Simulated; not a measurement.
Reactions of C2H6AlNO, SMILES `CC(O)=[N][AlH2]`.

Program: an electronic-structure code. Geometries: PBE0-D4/def2-TZVP. ΔE: electronic, gas phase. CCSD(T)/CBS adds triple-zeta CCSD(T) − MP2 to the extrapolated MP2 energy (def2 sets, frozen cores). Double bonds are as drawn, so ΔE can hold a change between cis and trans. DFT in def2-TZVPP. Elements past krypton have def2 core potentials. For Ge, In outer-core shells are correlated without core-valence functions, which leaves a few kJ/mol of doubt a bond. Scalar relativity is left out up to krypton. One conformer a species, not always the lowest. Close contacts that the SMILES don't draw, and that count in the energies: S···Si 2.59 Å in `C1[SiH2]CS1`; S···Al 2.51 Å in `[AlH2][SiH]1CSC1`; F···Al 2.07 Å in `C[CH]([AlH2])[SiH2]F`; H···Al 2.01 Å in `[AlH2][S][AlH][SiH3]`.

| reaction | ωB97X-V (kJ/mol) | CCSD(T)/CBS(def2) (kJ/mol) |
| --- | --- | --- |
| `C/C(O)=[N]\[AlH2]` + `O[SiH](O)O` → `O[SiH](O)[O][AlH2]` + `CC(=N)O` | -71 | -73 |
| `C/C(O)=[N]\[AlH2]` + `[CH3][InH2]` → `[AlH2][CH2][InH2]` + `CC(=N)O` | 71 | 65 |
| `C/C(O)=[N]\[AlH2]` + `CC(O)O[SiH3]` → `CC(O)[O][AlH2]` + `C/C(O)=N\[SiH3]` | -13 | -12 |
| `C/C(O)=[N]\[AlH2]` + `[CH3][GeH]([F])[F]` → `[CH3][Ge]([F])([F])[AlH2]` + `CC(=N)O` | 69 | 69 |
| `C/C(O)=[N]\[AlH2]` + `C1[SiH2]CS1` → `[AlH2][SiH]1CSC1` + `CC(=N)O` | 53 | 48 |
| `C/C(O)=[N]\[AlH2]` + `CC([SiH3])[SiH2]F` → `C[CH]([AlH2])[SiH2]F` + `C/C(O)=N\[SiH3]` | 28 | 29 |
| `C/C(O)=[N]\[AlH2]` + `CCCO` → `C[CH]([AlH2])CO` + `CC(=N)O` | 112 | 112 |
| `C/C(O)=[N]\[AlH2]` + `[SiH3][AlH][S][SiH3]` → `[AlH2][S][AlH][SiH3]` + `C/C(O)=N\[SiH3]` | -20 | -22 |
| `C/C(O)=[N]\[AlH2]` + `C=C(N)[SiH3]` → `C=C([SiH3])[NH][AlH2]` + `CC(=N)O` | -8 | -11 |

Largest T1 diagnostic: 0.014, for `C/C(O)=[N]\[AlH2]`.

Wall-clock times of runs on species here (7 to 14 atoms): PBE0-D4/def2-TZVPP single point (21 runs), 1.6 to 8.5 s each on 2 to 4 threads; CCSD(T)/def2-TZVPP single point (21 runs), 2.6 s to 17 min each on 2 to 4 threads, plus one NVIDIA H100 GPU for one of the runs. They ran on various AMD EPYC and Arm Neoverse processors (where recorded). Some hosts and some GPUs were shared, so the times are rough. The program was a development build.
